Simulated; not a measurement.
C9H18N2OTi, SMILES `C[N](C)[Ti]1234([OH])([N](C)C)[C@H]5[C@@H]1[C@@H]2[C@@H]3[C@H]54`, relaxed with RKS PBE0-D4/def2-TZVP from a GFN2-xTB geometry. The force threshold is 0.005 eV/Å; the program also tests the step.

Total charge 0; spin multiplicity 1.

Start:

```xyz
31

C     0.921   -0.917   -2.496
N    -0.037   -0.501   -1.500
C    -1.383   -0.653   -1.997
Ti    0.364   -0.190    0.268
O     2.113   -0.051    0.175
N    -0.071    1.607    0.395
C     0.601    2.346    1.441
C    -0.526    2.511   -0.634
C    -0.689   -0.623    2.331
C     0.590   -1.211    2.377
C     0.634   -2.238    1.412
C    -0.619   -2.290    0.775
C    -1.436   -1.284    1.333
H     1.934   -0.848   -2.090
H     0.855   -0.286   -3.399
H     0.739   -1.960   -2.810
H    -2.105   -0.293   -1.257
H    -1.610   -1.709   -2.230
H    -1.526   -0.082   -2.930
H     2.535    0.731   -0.198
H    -0.093    3.043    1.942
H     1.013    1.663    2.191
H     1.431    2.953    1.030
H     0.321    3.050   -1.101
H    -1.057    1.963   -1.413
H    -1.206    3.270   -0.214
H    -1.079    0.115    3.022
H     1.368   -0.993    3.100
H     1.453   -2.931    1.264
H    -0.937   -3.044    0.064
H    -2.498   -1.149    1.149
```

```tsv
step	energy (eV)	largest force (eV/Å)	largest move (Å)
1	-37754.8089	2.225	0.000
2	-37755.1752	0.814	0.196
3	-37755.2449	0.346	0.092
4	-37755.2791	0.147	0.181
5	-37755.2881	0.123	0.072
6	-37755.2937	0.097	0.066
7	-37755.2963	0.053	0.102
8	-37755.2978	0.037	0.043
9	-37755.2986	0.027	0.032
10	-37755.2995	0.043	0.061
11	-37755.3004	0.101	0.108
13	-37755.3070	0.196	0.194
15	-37755.3158	0.299	0.069
17	-37755.3347	0.308	0.195
19	-37755.3540	0.161	0.113
21	-37755.3657	0.225	0.049
23 (rejected)	-37755.3349	0.498	0.083
25	-37755.3725	0.084	0.098
27	-37755.3744	0.059	0.053
29	-37755.3748	0.018	0.017
31	-37755.3749	0.005	0.002
32	-37755.3749	0.002	0.001
```

End:

```xyz
31

C     0.669   -0.099   -2.524
N    -0.196   -0.673   -1.513
C    -1.256   -1.420   -2.130
Ti    0.464   -0.349    0.244
O     2.275   -0.730    0.338
N     0.474    1.567    0.247
C     1.235    2.275    1.243
C    -0.551    2.392   -0.333
C    -0.999   -0.268    2.098
C     0.181   -0.918    2.519
C     0.274   -2.146    1.834
C    -0.832   -2.249    0.976
C    -1.622   -1.086    1.138
H     1.431    0.543   -2.075
H     0.096    0.526   -3.224
H     1.177   -0.877   -3.112
H    -1.945   -1.825   -1.391
H    -0.867   -2.259   -2.727
H    -1.837   -0.785   -2.816
H     2.875   -0.342   -0.302
H     0.608    2.619    2.083
H     2.026    1.641    1.650
H     1.711    3.169    0.812
H    -0.120    3.301   -0.779
H    -1.085    1.848   -1.112
H    -1.290    2.725    0.416
H    -1.346    0.700    2.430
H     0.911   -0.525    3.212
H     1.097   -2.841    1.897
H    -1.027   -3.063    0.295
H    -2.531   -0.850    0.604
```

Hardware: 10 threads of an AMD EPYC 7R13 on a shared host and a whole NVIDIA H100 80 GB. Wall time 58 s, peak host memory 1.5 GiB.
